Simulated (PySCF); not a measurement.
## Löwdin shares of the frontier orbitals

Compound: Ga(SMe2)Et3, C₈H₂₁GaS.
Geometry (PBE0-D3(BJ)/def2-SVP, Å), atoms numbered from 1 in this order:
```xyz
31
C8H21GaS angstrom
Ga    -0.0329    0.1135   -0.6342
S     -0.0414   -0.0428    1.9311
C      1.2736    1.1182    2.3470
C      0.7793   -1.6209    2.2161
H      2.1730    0.9164    1.7489
H      1.5015    1.0699    3.4210
H      0.8959    2.1199    2.1009
H      1.6953   -1.6996    1.6140
H      1.0083   -1.7448    3.2838
H      0.0745   -2.4025    1.9022
C      1.9310   -0.0366   -1.0192
C      2.1921   -0.3521   -2.4924
H      2.3841   -0.8272   -0.3932
H      2.4430    0.9022   -0.7433
H      3.2668   -0.4402   -2.7306
H      1.7189   -1.3010   -2.7953
H      1.7848    0.4291   -3.1562
C     -0.8375    1.9417   -0.7607
C     -2.0838    2.2143    0.0757
H     -1.0639    2.1114   -1.8297
H     -0.0476    2.6765   -0.5210
H     -2.4706    3.2401   -0.0551
H     -2.9058    1.5262   -0.1774
H     -1.8963    2.0808    1.1552
C     -1.1079   -1.5395   -0.9723
C     -2.4908   -1.5969   -0.3314
H     -0.5018   -2.4099   -0.6607
H     -1.1980   -1.6430   -2.0692
H     -3.0232   -2.5419   -0.5386
H     -2.4440   -1.4917    0.7666
H     -3.1382   -0.7803   -0.6888
```

Theory: PySCF, TDDFT PBE0/def2-SVPD, vertical, gas phase, core orbitals frozen in the response. Relativistic effects, spin–orbit coupling among them, are left out although an element past zinc is present.

Frontier orbitals with the atoms that hold most of them (Löwdin shares over 4%, at most four atoms; ? is withheld):

```
orbital  ε (eV)                              atoms
 LUMO+2    0.50    S2 24%, Ga1 18%, C12 9%, H17 4%
 LUMO+1    0.15       S2 41%, C3 13%, C4 8%, H6 6%
   LUMO    0.13     S2 22%, Ga1 16%, C4 10%, H9 8%
   HOMO   -6.36                                  ?
 HOMO-1   -6.40  C18 24%, C25 24%, Ga1 17%, C19 6%
 HOMO-2   -7.34       S2 49%, Ga1 8%, C3 7%, C4 7%
 HOMO-3   -8.90  C18 13%, C19 11%, C25 11%, C26 9%
```

(1) Which atoms hold the HOMO, and with what shares?

(2) How does S1 compare with the orbital gap of 6.49 eV?

## Answers

(1) C11 (bonded to C, Ga and 2 H) 32%; Ga1 (bonded to 3 C and S) 18%; C25 (bonded to C, Ga and 2 H) 8%; C18 (bonded to C, Ga and 2 H) 8%. By element: carbon 49% or more, gallium 18%.

(2) S1 is at 5.56 eV (f = 0.0063), 0.93 eV below the gap, made of HOMO→LUMO+1 (33%), HOMO→LUMO (31%), HOMO-1→LUMO+1 (21%). Without the coupling terms of the response equations the lowest excitation would equal the gap.

Next come S2 at 5.57 eV (f 0.0045), HOMO→LUMO+1 (48%), HOMO-1→LUMO+1 (48%); S3 at 5.63 eV (f 0.0096), HOMO→LUMO (55%), HOMO-1→LUMO+1 (17%), HOMO→LUMO+2 (11%); S4 at 5.71 eV (f 0.014), HOMO-1→LUMO (74%), HOMO-1→LUMO+1 (12%); S5 at 5.84 eV (f 0.0056), HOMO→LUMO+2 (80%), HOMO→LUMO (11%).

Hardware: 2 threads of an Intel Xeon 6975P-C, no GPU, shared host with 192 logical CPUs at a one-minute load of 48. Cost: 1.9 min wall, 4.1 min CPU (with the writing of density and orbital grids), 3.0 GiB resident at most.

One conformer stands for the species.


